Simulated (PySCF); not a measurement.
```xyz
3
charge 1 multiplicity 1, angstrom
At    0.0000    0.0000   -0.1456
O     1.4697    0.0000    0.9692
O    -1.4697    0.0000    0.9692
```

Level of theory: PBE0 in PySCF with At def2-TZVP with ECP60, O def2-TZVP; scalar-relativistic core potentials, no spin–orbit coupling; density-fitted integrals.

This geometry of [AtO2]+ is a stationary point at this level.

Task: What is the point group?

Result: C2v.

Task: Is it a minimum?

Result: Yes: all harmonic wavenumbers are real.

Task: Which band is strongest in the infrared?

Result: 863 cm⁻¹ (b2), 16 km/mol.

Task: What are the dipole moment and the gap between the highest occupied and lowest empty levels?

Result: 3.67 D about the centre of mass and 3.89 eV.

Task: Give the atomic charges and bond orders.

Result: 
```tsv
atom	Mulliken	Löwdin	polar tensor	Mayer order to At1
At1	1.54	1.64	1.48	–
O2,3	-0.27	-0.32	-0.24	1.88
```
Other Mayer orders above 0.3: O–O 0.34.

This need not be the most stable arrangement of these atoms. No spin–orbit coupling is included, which matters more the heavier the element.

Timing: the PySCF run behind this (3 atoms in its input) took 16 s on 4 threads (processor not recorded).
